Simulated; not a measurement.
Starting geometry of a relaxation: Cl2H2O2Si2, drawn as Cl[Si@H]1O[Si@H](Cl)O1.

```xyz
8

Cl     2.3257    -1.7204    -0.1892
Cl    -2.3257     1.7204     0.1892
Si     1.1890     0.0362    -0.0898
Si    -1.1890    -0.0362     0.0898
O      0.0933    -0.0092     1.2304
O     -0.0933     0.0092    -1.2304
H      1.9618     1.2865    -0.1390
H     -1.9618    -1.2865     0.1390
```
Charge 0, spin multiplicity 1.

Problem. Describe the outcome of relaxing it with B3LYP (VWN5)/def2-TZVP, restricted as run.

Solution. After 5 energy evaluations the energy has fallen by 5.71 kcal/mol and the intended bonds are there. The end point (C2h): minimum.

Final geometry:
Distances (Å): Cl1–Si3 2.037, Cl2–Si4 2.037, Si3–O5 1.673, Si3–O6 1.673, Si3–H7 1.464, Si4–O5 1.673, Si4–O6 1.673, Si4–H8 1.464; angles (°): Cl1–Si3–O5 113.8, Cl1–Si3–O6 113.8, Cl1–Si3–H7 108.2, O5–Si3–O6 89.7, O5–Si3–H7 115.3, O6–Si3–H7 115.3, Cl2–Si4–O5 113.8, Cl2–Si4–O6 113.8, Cl2–Si4–H8 108.2, O5–Si4–O6 89.7, O5–Si4–H8 115.3, O6–Si4–H8 115.3, Si3–O5–Si4 90.3, Si3–O6–Si4 90.3.

Bonds are judged by distance (1.2 times the sum of covalent radii, 1.32 for bridging hydrogen, 1.5 where pieces are held stiffly; atoms across a flat four-ring of two O, N, S or halogen bridges, and doubly bridged s-block atoms, are not joined).
